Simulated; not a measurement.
Consider the substitution at a C–O bond: `C[O][Y]([NH2])[NH2]` + `OC1=NC1` → `COC1=NC1` + `[NH2][Y]([NH2])[OH]`.

Calculated with an electronic-structure code (gas phase, PBE0-D4/def2-TZVP geometries, no zero-point term in ΔE). CCSD(T)/CBS adds triple-zeta CCSD(T) − MP2 to the extrapolated MP2 energy (def2 sets, frozen cores). DFT in def2-TZVPP. B3LYP here is the variant with VWN-RPA as its local correlation; programs differ in this. def2 core potentials past Kr. For Y outer-core shells are correlated without core-valence functions, which leaves a few kJ/mol of doubt a bond. Each species was taken in one conformer, which may not be the lowest.

`C[O][Y]([NH2])[NH2]`:

```xyz
12

C    -1.620   -0.492    2.051
O    -0.778   -0.230    0.984
Y     0.457    0.140   -0.580
N     0.797   -1.358   -2.095
N     1.459    2.042   -0.760
H    -1.761   -1.572    2.199
H    -1.221   -0.080    2.988
H    -2.613   -0.050    1.896
H     1.393   -1.270   -2.911
H     0.399   -2.288   -2.142
H     2.093    2.326   -1.499
H     1.394    2.834   -0.131
```

`OC1=NC1`:

Cartesian coordinates in Å:
```
O 0.112 1.617 0.384
C 0.022 0.312 0.254
N -0.051 -0.741 0.914
C -0.054 -0.786 -0.644
H 0.127 1.832 1.328
H -0.996 -1.054 -1.118
H 0.842 -1.181 -1.117
```

`COC1=NC1`:

Cartesian coordinates in Å:
```
C 0.894 1.340 0.691
O 0.005 0.924 -0.354
C -0.312 -0.341 -0.290
N -0.111 -1.372 0.385
C -1.043 -1.419 -0.862
H 1.075 2.399 0.528
H 0.431 1.176 1.665
H 1.829 0.779 0.633
H -0.662 -1.951 -1.730
H -2.106 -1.536 -0.666
```

`[NH2][Y]([NH2])[OH]`:

Cartesian coordinates in Å:
```
N -1.880 -0.249 -0.656
Y 0.034 -0.063 0.320
N 1.719 0.549 -0.877
O 0.241 -0.450 2.299
H -2.761 -0.523 -0.239
H -2.077 -0.077 -1.636
H 1.711 0.763 -1.868
H 2.676 0.683 -0.572
H 0.337 -0.632 3.229
```

| species | B3LYP-D4 energy (Eh) |
| --- | --- |
| `C[O][Y]([NH2])[NH2]` | -265.63195 |
| `OC1=NC1` | -208.00824 |
| `COC1=NC1` | -247.32879 |
| `[NH2][Y]([NH2])[OH]` | -226.31667 |

Task: Work out ΔE.

Result: ΔE = (-247.32879) + (-226.31667) − (-265.63195) − (-208.00824) = -0.00527 Eh = -13.8 kJ/mol. CCSD(T)/CBS gives -17.1 kJ/mol.

Largest T1 diagnostic among the species: 0.013.

Leaving LDA and LC-ωPBE aside and taking each functional with its dispersion term where it has one, the values, not all of them listed here, spread over 4.5 kJ/mol, from ωB97X-V to PBE-D4. At CCSD(T), def2-SVP lies +10.9 kJ/mol from the extrapolated value and def2-TZVPP +2.2 kJ/mol.

Wall-clock times of runs on species here (7 to 12 atoms): LC-wPBE/def2-TZVPP single point (4 runs), 1.7 to 14 s each; PBE0-D4/def2-TZVPP single point (4 runs), 1.7 to 8.5 s each; B3LYP-D4/def2-TZVPP single point (4 runs), 2.1 to 15 s each; wB97X-V/def2-TZVPP single point (4 runs), 5.5 to 30 s each; PBE0-D4/def2-TZVP relaxation (4 runs), 12 s to 3.3 min each; CCSD(T)/def2-TZVPP single point (4 runs), 28 s to 13 min each. They ran on 2 to 4 threads of AMD EPYC or Arm Neoverse V1. The hosts were shared, so the times are rough. The program was a development build.
